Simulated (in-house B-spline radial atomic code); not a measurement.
## Response and correlation of the copernicium ion Cn¹⁰⁶⁺

Closed shell [He] 2s2 (2p1/2)2. Computed with a B-spline radial code for spherical atoms: Dirac-Hartree-Fock, relativistic RPA (time-dependent Dirac-Hartree-Fock) for the response and second-order many-body perturbation theory for correlation, no-pair Dirac-Coulomb Hamiltonian, finite nucleus.

The shells are closed in jj coupling only; the real ground state mixes other jj configurations.

The configuration is carried over from the isoelectronic series.

| multipole (bohr³, bohr⁵, bohr⁷) | uncoupled | coupled RPA |
| --- | --- | --- |
| dipole | 4.2555e-06 | 4.3224e-06 |
| quadrupole | 6.5583e-09 | 6.6824e-09 |
| octupole | 1.6479e-11 | ? |

What is the coupled octupole polarisability?

1.66e-11 atomic units, +1 % against the uncoupled value.

Which subshells carry the dipole polarisability?

2s1/2 83.0 %, 2p1/2 16.6 %, 1s1/2 0.4 %.

What does the dipole shielding factor come to?

The dipole shielding factor is 0.054, against the exact N/Z = 6/112 = 0.054 of the non-relativistic theorem.

Dipole polarisability at imaginary frequency:

```json
{"u (Eh)": "0", "α(iu) (bohr³)": "4.322e-06"}
{"u (Eh)": "22.1", "α(iu) (bohr³)": "4.314e-06"}
{"u (Eh)": "55.3", "α(iu) (bohr³)": "4.272e-06"}
{"u (Eh)": "111", "α(iu) (bohr³)": "4.128e-06"}
{"u (Eh)": "166", "α(iu) (bohr³)": "3.916e-06"}
{"u (Eh)": "221", "α(iu) (bohr³)": "3.662e-06"}
{"u (Eh)": "332", "α(iu) (bohr³)": "3.12e-06"}
{"u (Eh)": "443", "α(iu) (bohr³)": "2.63e-06"}
{"u (Eh)": "553", "α(iu) (bohr³)": "2.233e-06"}
{"u (Eh)": "775", "α(iu) (bohr³)": "1.661e-06"}
{"u (Eh)": "1110", "α(iu) (bohr³)": "1.148e-06"}
{"u (Eh)": "1660", "α(iu) (bohr³)": "7.092e-07"}
{"u (Eh)": "2210", "α(iu) (bohr³)": "4.805e-07"}
{"u (Eh)": "3320", "α(iu) (bohr³)": "2.604e-07"}
{"u (Eh)": "5530", "α(iu) (bohr³)": "1.125e-07"}
{"u (Eh)": "11100", "α(iu) (bohr³)": "3.285e-08"}
```

What dispersion coefficients follow for two such ions (the dispersion part alone)?

C6 = (3/π)∫α(iu)²du = 8.495e-09 hartree·bohr⁶ and C8 = 8.355e-11 hartree·bohr⁸.

Lowest J = 1 odd-parity excitations:

```csv
energy (eV),oscillator strength,leading channel,weight
12070,0.624,2s1/2 → p3/2,1.0
30703,0.0257,2p1/2 → s1/2,0.999
31353,0.272,2s1/2 → p1/2,0.999
34388,0.771,2p1/2 → d3/2,0.998
34748,0.0957,2s1/2 → p3/2,0.998
40937,0.00628,2p1/2 → s1/2,1.0
41483,0.0579,2s1/2 → p1/2,1.0
42441,0.194,2p1/2 → d3/2,1.0
```

Second-order correlation energy by the highest angular momentum of the excited pair (hartree): s -0.05247, p -0.1765, d -0.081, f -0.01486, g -0.004313, h -0.00172, i -0.0008256, k -0.0004262.

What is the second-order correlation energy at the partial-wave limit?

The listed waves sum to -0.33214 hartree; extrapolating the increments as (l + 1/2)⁻⁴ gives -0.33301 hartree, -1.51 eV per electron.

Run time: the calculation behind this took 0.4 s (wall time) on one thread (processor not recorded).
